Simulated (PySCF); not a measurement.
Calculation: PySCF 2.14.0 with B3LYP-D3(BJ)/def2-TZVP // BP86-D3(BJ)/def2-SVP. Isolated molecules, 0 K electronic values unless said otherwise. One relaxed conformer stands for a flexible species; it need not be the lowest. B3LYP has the VWN-RPA correlation part, as in Gaussian. 

Reference species: [Mo(OH)6] (neutral, multiplicity 1).

```yaml
charge on the central atom (Mulliken): 1.70 e
HOMO–LUMO gap: 4.66 eV
```

Changed species: [Mo(OH)4(CH3)2] (2 of 6 OH replaced by CH3; the reference has 0 of 6 OH replaced by CH3).

Question: Give the shifts of the charge on the central atom (Mulliken) and HOMO–LUMO gap.

Answer: the charge on the central atom (Mulliken) falls by 0.24 e, to 1.46 e; the HOMO–LUMO gap falls by 0.71 eV, to 3.95 eV.
